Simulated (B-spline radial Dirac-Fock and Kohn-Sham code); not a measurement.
Model: Dirac-Fock energy differences between relaxed states, corrected for Breit and QED terms. Program: a B-spline atomic structure program. Correlation energy is missing from these numbers.

**Question.** Identify the element and charge state from the binding energies below (tabulated ground configuration; the least bound level is included).

| level | binding energy (eV) |
| --- | --- |
| 2s | 28121.1 |
| 2p3/2 | 21403.2 |
| 3s | 7752.5 |
| 4p3/2 | 1909.3 |
| 4f5/2 | 1116.7 |
| 5d3/2 | 633.5 |
| 5d5/2 | 616.4 |

**Answer.** Fm²²⁺: Z = 100 with 78 electrons, [Xe] 4f14 5d10.

**Question.** Identify the element and charge state from the binding energies below (tabulated ground configuration; the least bound level is included).

```
level  binding energy (eV)
   2s              34136.4
2p3/2              26398.8
   3s              11819.4
3p3/2               9714.9
4p1/2               5380.0
4p3/2               4816.4
   4d               4475.6
```

**Answer.** Lr⁶⁵⁺: Z = 103 with 38 electrons, [Kr] 4d2.

**Question.** An atom or ion in its tabulated ground configuration has these computed binding energies (the last is its least bound level). Which is it?

| level | binding energy (eV) |
| --- | --- |
| 2s | 4613.2 |
| 2p3/2 | 4129.3 |
| 3s | 1327.6 |
| 3p1/2 | 1210.0 |
| 3p3/2 | 1173.9 |
| 3d3/2 | 969.9 |
| 3d5/2 | 962.8 |

**Answer.** Cd²⁰⁺: Z = 48 with 28 electrons, [Ar] 3d10.
